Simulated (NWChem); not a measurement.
Ga₂N₂H₈; SMILES of its parts [NH2][GaH2].[NH2][GaH2]

```xyz
12

Ga     0.0000    -1.4898     0.0000
Ga     0.0000     1.4898     0.0000
N      1.3912     0.0000     0.0000
H      2.0070     0.0000    -0.8234
H      2.0070     0.0000     0.8234
H      0.0000    -2.2059     1.4069
H      0.0000    -2.2059    -1.4069
N     -1.3912     0.0000     0.0000
H     -2.0070     0.0000    -0.8234
H     -2.0070     0.0000     0.8234
H      0.0000     2.2059     1.4069
H      0.0000     2.2059    -1.4069
```
Atoms are numbered in this order, from 1.

Level: PBE-D3(BJ)/def2-SVP (NWChem), optimised geometry, unscaled harmonic frequencies. 

| frequency (cm⁻¹) | IR intensity (km/mol) |
|---|---|
| 74 | 14.6 |
| 208 | 0.0 |
| 362 | 0.0 |
| 369 | 0.0 |
| 389 | 17.8 |
| 436 | 0.0 |
| 444 | 0.0 |
| 449 | 93.4 |
| 453 | 21.1 |
| 525 | 0.0 |
| 620 | 0.0 |
| 636 | 0.0 |
| 674 | 141.6 |
| 677 | 273.5 |
| 693 | 178.9 |
| 711 | 0.0 |
| 812 | 0.0 |
| 817 | 0.0 |
| 821 | 264.1 |
| 836 | 0.0 |
| 1496 | 51.2 |
| 1508 | 0.0 |
| 1901 | 231.0 |
| 1909 | 0.0 |
| 1910 | 0.0 |
| 1915 | 479.0 |
| 3434 | 0.0 |
| 3435 | 33.9 |
| 3515 | 0.0 |
| 3516 | 46.4 |

The zero-point energy is 50.8 kcal/mol, the thermal correction to the enthalpy at 298.15 K (with zero-point energy) comes out as 56.1 kcal/mol and the heat capacity Cv is 29.0 cal/(mol K). The entropy at 298.15 K and 1 atm (symmetry number 4) comes out as 82.3 cal/(mol K) and the dipole moment is 0.00 D.

Rigid rotor and harmonic oscillator; modes under 100 cm⁻¹ make the entropy uncertain.
